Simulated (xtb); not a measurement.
C2HCl3, triplet, geometry from GFN2-xTB (a higher spin typed on purpose: for a closed-shell molecule this is an excited state); GFN2-xTB (xtb 6.7.1).

Starting point, a job that works:

The xtb input:
```
$ xtb mol.xyz --gfn 2 --chrg 0 --uhf 2 --json

# file mol.xyz
6

Cl     2.09141099     0.25449089     0.59949348
C      1.01747801    -0.42814838    -0.55146569
C     -0.38233112    -0.26504350    -0.44338425
Cl    -1.12195689     1.23301851    -0.87628124
Cl    -1.28150018    -1.18533211     0.70691994
H      1.49390213    -0.97786253    -1.34314731
```

It converges to -18.30591 Eh.

Edit:
```diff
-$ xtb mol.xyz --gfn 2 --chrg 0 --uhf 2 --json
+$ xtb mol.xyz --gfn 2 --chrg 0 --uhf 2 --charge=0 --json
```

Q: Predict the outcome of the edited job.

A: An option is misspelt. The program ignores the option; the run is otherwise unchanged.

Edit:
```diff
-$ xtb mol.xyz --gfn 2 --chrg 0 --uhf 2 --json
+$ xtb mol.xyz --gfn 2 --chrg 0 --uhf 2 --iterations 3 --json
```

Q: Predict the outcome of the edited job.

A: --iterations 3 is too few SCF cycles. The run doesn't converge: `-1- scf: Self consistent charge iterator did not converge`.

Edit:
```diff
 # file mol.xyz
-6
+7
+Cl   -1.12195689    1.23301851   -0.87628124
```

Q: What happens when this is run?

A: The line of atom 4 was pasted twice. The program stops before any SCF cycle: `-1- Found *very* short distance of  0.000E+00 for Cl4-Cl5`.

Edit:
```diff
-$ xtb mol.xyz --gfn 2 --chrg 0 --uhf 2 --json
+$ xtb mol.xyz --gfn 2 --chrg 1 --uhf 2 --json
```

Q: What happens when this is run?

A: The charge was typed as 1. The run ends without an error, but with the wrong result: -17.84328 Eh against -18.30591 Eh for the correct input (290.3 kcal/mol). Signs: gap 0.04 eV in place of 4.28 eV; gradient norm 0.062 Eh/bohr in place of 0.000 Eh/bohr.
